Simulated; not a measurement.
Molecule: Ga$_{2}$, charge 0, multiplicity 3. 
Structure (B3LYP-D3(BJ)/def2-TZVP minimum search):
SMILES: [Ga][Ga]
```xyz
2

Ga     0.0000     0.0000    -1.3696
Ga     0.0000     0.0000     1.3696
```
Charge 0, spin multiplicity 3.

Quantity: vertical ionisation energy (to the doublet state of charge +1; each state is the SCF solution reached for its spin), in eV. Frozen core in correlated methods unless marked; unrestricted references for open shells; no spin-orbit coupling. Frozen are the shells of the preceding noble gas and the d and f shells that filled before the atom's block. Non-relativistic. CBS marks a two-point X^-3 extrapolation of the correlation energy; Hartree-Fock from the larger set.

| level | program | vertical ionisation energy (eV) |
|---|---|---|
| SVWN5/def2-TZVPD | unnamed code | 6.34 |
| PBE/def2-TZVPD | unnamed code | 6.20 |
| r2SCAN/def2-TZVPD | unnamed code | 6.33 |
| B3LYP/def2-TZVPD | unnamed code | 6.12 |

### Question
What does CCSD(T)/CBS(aug-cc-pVTZ,aug-cc-pVQZ) give?

### Answer
6.09 eV
